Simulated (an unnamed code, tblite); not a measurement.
Spin states of [OsCp(C5H4Cl)]+ (C10H9ClOs⁺), formally d⁵, each relaxed with PBE-D4/def2-SVP in the unnamed code. Electronic energies in the gas phase.

In the def2 sets Os takes a core potential; there is no spin–orbit coupling. The xTB rows come from tblite. LC-ωPBE has ω = 0.4 bohr⁻¹. Correlated methods freeze 15 core orbitals; core or outer-core shells of Os are correlated, in sets that lack core-valence functions. Single mean-field runs in def2-TZVP are fitted with def2-universal-jkfit.

Doublet geometry:

```xyz
21

Os    0.058   -0.142    0.106
C    -1.404    1.023    1.328
C    -0.499    1.925    0.652
C     0.843    1.684    1.133
C     0.772    0.609    2.076
C    -0.619    0.197    2.196
H    -2.492    0.976    1.199
H    -0.786    2.682   -0.089
H     1.749    2.223    0.829
H     1.626    0.173    2.612
H    -1.006   -0.599    2.845
C     0.538   -2.037   -0.989
Cl    1.072   -3.408   -0.119
C     1.399   -0.976   -1.460
C     0.531    0.016   -2.041
C    -0.841   -0.420   -1.886
C    -0.848   -1.690   -1.207
H     2.495   -0.975   -1.442
H     0.863    0.939   -2.533
H    -1.732    0.114   -2.241
H    -1.717   -2.314   -0.969
```

Quartet geometry:

```xyz
21

Os   -0.207    0.128   -0.692
C    -1.100   -1.332    1.202
C    -0.042   -2.051    0.604
C    -0.283   -2.128   -0.824
C    -1.563   -1.503   -1.088
C    -2.020   -0.923    0.158
H    -1.181   -1.059    2.263
H     0.847   -2.442    1.115
H     0.326   -2.687   -1.546
H    -2.107   -1.508   -2.043
H    -2.970   -0.397    0.314
C     0.076    2.243    0.089
Cl   -1.210    3.374    0.194
C     0.849    1.957   -1.107
C     1.869    1.006   -0.715
C     1.804    0.847    0.728
C     0.711    1.585    1.220
H     0.727    2.441   -2.086
H     2.666    0.620   -1.365
H     2.460    0.198    1.324
H     0.349    1.632    2.255
```

Only these spin states were relaxed. A sextet, which d5 allows, wasn't run and may lie lower.

Problem. Estimate which spin state lies lowest at each of these levels, and by how much: GFN2-xTB; HF/def2-TZVP; PBE-D4/def2-TZVP; r2SCAN-D4/def2-TZVP; PBE0-D4/def2-TZVP; r2SCAN0-D4/def2-TZVP; LC-ωPBE/def2-TZVP; RPA@PBE/def2-TZVP.

Solution. 
| level | quartet − doublet (kcal/mol) | lowest of these |
| --- | --- | --- |
| GFN2-xTB | 30.4 | doublet |
| HF/def2-TZVP | 35.9 | doublet |
| PBE-D4/def2-TZVP | 51.7 | doublet |
| r2SCAN-D4/def2-TZVP | 48.3 | doublet |
| PBE0-D4/def2-TZVP | 52.6 | doublet |
| r2SCAN0-D4/def2-TZVP | 49.6 | doublet |
| LC-ωPBE/def2-TZVP | 57.0 | doublet |
| RPA@PBE/def2-TZVP | 53.5 | doublet |

Change of the quartet − doublet gap on mixing in exact exchange, in kcal/mol: PBE to PBE0 (25 % exact exchange) 0.9; r2SCAN to r2SCAN0 (25 % exact exchange) 1.3. The xTB methods have no spin-polarisation term.

| state | donor atoms | mean metal–ligand distance (Å) | range (Å) | Mulliken spin on the metal (PBE0) |
| --- | --- | --- | --- | --- |
| doublet | 10 | 2.222 | 2.20–2.24 | 0.83 |
| quartet | 10 | 2.359 | 2.15–2.57 | 2.30 |

⟨S²⟩ at PBE0-D4/def2-TZVP: doublet 0.76 (pure 0.75), quartet 3.77 (pure 3.75).

Time and hardware: timed runs behind this (inputs of 21 atoms), wall time each, on 2 threads of AMD EPYC 7R13, plus one NVIDIA H100 GPU: PBE0-D4/def2-TZVP single point in the unnamed code (2 runs), 8.5 s each on one NVIDIA H100 GPU, with 2 threads; PBE-D4/def2-TZVP single point in the unnamed code (2 runs), 7 to 11 s each on one NVIDIA H100 GPU, with 2 threads; LC-wPBE/def2-TZVP single point in the unnamed code (2 runs), 10 to 15 s each on one NVIDIA H100 GPU, with 2 threads; r2SCAN0-D4/def2-TZVP single point in the unnamed code (2 runs), 13 to 14 s each on one NVIDIA H100 GPU, with 2 threads; PBE-D4/def2-SVP relaxation in the unnamed code (2 runs), 36 to 71 s each on one NVIDIA H100 GPU, with 2 threads. Each time covers all that its run computed. The hosts and some GPUs were shared, so the times are rough. The unnamed code was a development build.
